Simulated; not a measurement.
Consider the ligand exchange at a B–C bond: `BC(=C)CI` + `[BH2][AlH][OH]` → `B[O][AlH][BH2]` + `C=CCI`.

Gas-phase electronic energies from the program, PBE0-D4/def2-TZVP geometries. CCSD(T)/CBS is the MP2 limit (def2-TZVPP, def2-QZVPP) plus CCSD(T) − MP2 in def2-TZVPP, frozen cores. Functionals use def2-TZVPP. B3LYP here is the variant with VWN-RPA as its local correlation; programs differ in this. Elements past krypton have def2 core potentials. For I outer-core shells are correlated without core-valence functions, which leaves a few kJ/mol of doubt a bond. One conformer a species, not always the lowest.

Question: Is it downhill or uphill in electronic energy at CCSD(T)/CBS, and by how much? (Best estimate.)

Answer: the program gave: Downhill: ΔE = -28.0 kcal/mol.

Question: What do these levels give: PBE0-D4, r2SCAN, PBE0, B3LYP, HF/def2-TZVPP, MP2/def2-TZVPP, CCSD/def2-TZVPP, CCSD(T)/def2-TZVPP, HF/def2-QZVPP, SCS-MP2/def2-QZVPP, HF/CBS(def2), MP2/CBS(def2)? (Estimate.)

Answer: the program gave: PBE0-D4 -28.3, r2SCAN -29.5, PBE0 -29.0, B3LYP -31.2, HF/def2-TZVPP -32.5, MP2/def2-TZVPP -27.5, CCSD/def2-TZVPP -29.0, CCSD(T)/def2-TZVPP -28.3, HF/def2-QZVPP -32.7, SCS-MP2/def2-QZVPP -28.4, HF/CBS(def2) -32.7, MP2/CBS(def2) -27.2 kcal/mol.

Largest T1 diagnostic among the species: 0.014.

In def2-TZVPP, CCSD(T) changes the Hartree–Fock value by +4.2 kcal/mol (the triples alone add +0.7 kcal/mol) and MP2 changes it by +5.0 kcal/mol. The D4 term adds +1.4 kcal/mol with B3LYP and +0.8 kcal/mol with PBE0; it sums over pairs of atoms, weighted by their polarisabilities, and B3LYP, whose exchange is more repulsive, gets the larger term.

Wall times of runs on species here (7 to 11 atoms): PBE0-D4/def2-TZVPP single point (4 runs), 1.8 to 2.9 s each on 2 to 4 threads; PBE0-D4/def2-TZVP vibrational analysis (2 runs), 46 to 81 s each on 2 threads. They ran on various AMD EPYC and Arm Neoverse processors. The hosts were shared with other jobs. The program was a development build.
